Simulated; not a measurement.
Program: an electronic-structure code.

Input file:

```yaml
crystal:
  periodic: [false, false, false]
  atoms:
    - { symbol: B, position_ang: [-0.5945, 1.0387, 0.4474] }
    - { symbol: "N", position_ang: [0.7068, -0.1498, 0.0684] }
    - { symbol: C, position_ang: [0.594, -1.5499, 0.4446] }
    - { symbol: C, position_ang: [-0.9346, 1.2376, -0.9853] }
    - { symbol: H, position_ang: [0.2878, 0.5609, -1.0024] }
    - { symbol: Cl, position_ang: [-0.6376, 1.7777, 1.9596] }
    - { symbol: H, position_ang: [1.5862, 0.2322, 0.398] }
    - { symbol: H, position_ang: [0.5886, -1.6889, 1.5311] }
    - { symbol: H, position_ang: [1.4201, -2.127, 0.0247] }
    - { symbol: H, position_ang: [-0.3437, -1.94, 0.0449] }
    - { symbol: H, position_ang: [-1.3003, 2.1805, -1.3759] }
    - { symbol: H, position_ang: [-1.3726, 0.4281, -1.555] }
magnetization:
  spin_polarized: true
basis:
  gaussian: { orbitals: "6-31G" }
hamiltonian:
  xc: b3lyp
  dispersion: d4
md:
  timestep: 0.5
  n_steps: 25
  ensemble: nve
  temperature: 600.0
  initial_velocities: maxwell_boltzmann
  seed: 292849
  temperature_schedule: [{ n_steps: 10, end_temperature: 100.0 }]
```

Launched with:

```bash
$ dft run input.yaml --threads 1 --pin off --max-ram 2048MiB --backend cpu --events-out ev --progress --plain --runs-dir out
```

Task: Does this input run?

Result: The input was rejected before any iteration.

```
Error: invalid value for `md.temperature_schedule`: only applies to ensemble: nvt_langevin, nvt_nose_hoover or npt_langevin, whose set-point it moves — drop it or switch ensemble
```

Cost: the B3LYP-D4/6-31G dynamics run behind this (12 atoms in its input) lasted 0.03 s of wall time on one thread of Arm Neoverse V2. The host was shared, so the time is rough. The program was a development build.
